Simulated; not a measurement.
The californium ion Cf39+, configuration [Kr] 4d10 4f13. Method: scalar-relativistic Kohn-Sham, PBEsol, spin-polarised, spherical densities, finite nucleus; open shells are filled with parallel spins first (spin-orbit coupling, left out, can overturn this in heavy ions); Fermi nuclear charge, rms radius 5.84 fm (estimated from 0.836 A^(1/3) + 0.57 fm); computed with a radial shooting solver on a logarithmic mesh with Libxc functionals.

Normalised radial functions P(r) = r R(r), r in bohr:

r,4p up
0.001188,0.0192
0.001351,0.0234
0.001523,0.0283
0.001717,0.0341
0.001936,0.0411
0.002183,0.0495
0.002461,0.0596
0.002775,0.0716
0.003129,0.0860
0.003528,0.1031
0.003977,0.1233
0.004485,0.1472
0.005056,0.1753
0.005701,0.2081
0.006428,0.2461
0.007247,0.2898
0.008171,0.3395
0.009287,0.3994
0.01047,0.4617
0.01181,0.5293
0.01331,0.6010
0.01501,0.6745
0.01692,0.7468
0.01908,0.8134
0.02151,0.8686
0.02426,0.9052
0.02735,0.9148
0.03083,0.8882
0.03477,0.8161
0.0392,0.6907
0.0442,0.5071
0.04983,0.2656
0.05618,-0.0259
0.06386,-0.3724
0.072,-0.7006
0.08118,-0.9927
0.09153,-1.2034
0.1032,-1.2868
0.1164,-1.2054
0.1312,-0.9402
0.1479,-0.5003
0.1668,0.0727
0.188,0.7061
0.212,1.3081
0.239,1.7860
0.2695,2.0682
0.3039,2.1227
0.3426,1.9646
0.3863,1.6497
0.4391,1.2299
0.495,0.8406
0.5582,0.5151
0.6293,0.2803
0.7096,0.1338
0.8,0.0552
0.902,0.0193
1.017,0.0056

4p up: eigenvalue -2601.3 eV, 2 radial nodes at r = 0.0556, 0.164 bohr, <r> = 0.307 bohr, 90 % of the charge inside 0.442 bohr.

Cost: the run behind this needed 0.19 s on one thread (processor not recorded).
